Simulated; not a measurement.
Results of a calculation; reference values are marked as such.
Polarisability of the nitrogen ion N3+, [He] 2s2, at imaginary frequency. Level of theory: non-relativistic Kohn-Sham, PBE, spin-unpolarised, spherical densities, point nucleus (a radial shooting solver on a logarithmic mesh with Libxc functionals). Response by self-consistent Sternheimer equations with the Hartree and adiabatic LDA kernel.

w (hartree)  alpha1(iw) (bohr^3)  alpha2(iw) (bohr^5)
0.00266                    2.064                1.470
0.0143                     2.063                1.470
0.0360                     2.057                1.470
0.0697                     2.036                1.468
0.118                      1.985                1.465
0.186                      1.879                1.456
0.280                      1.690                1.439
0.413                      1.402                1.405
0.605                      1.046                1.337
0.892                     0.6958                1.209
1.35                      0.4160               0.9873
2.12                      0.2236               0.6682
3.59                      0.1032               0.3340
6.94                     0.03698               0.1087
17.5                    0.008481              0.01856

Static values: alpha1 = 2.064 bohr^3 (0.3059 angstrom^3; uncoupled 3.834), alpha2 = 1.470 bohr^5, alpha3 = 3.078 bohr^7. C6 = 2.028, C8 = 11.21, triple-dipole C9 = 3.028 atomic units. One-pole (London) frequency 4 C6 / (3 alpha1^2) = 0.634 hartree, against 2.502 for minus the highest occupied eigenvalue.

The calculation behind this took 0.17 s (wall time) on one thread (processor not recorded).
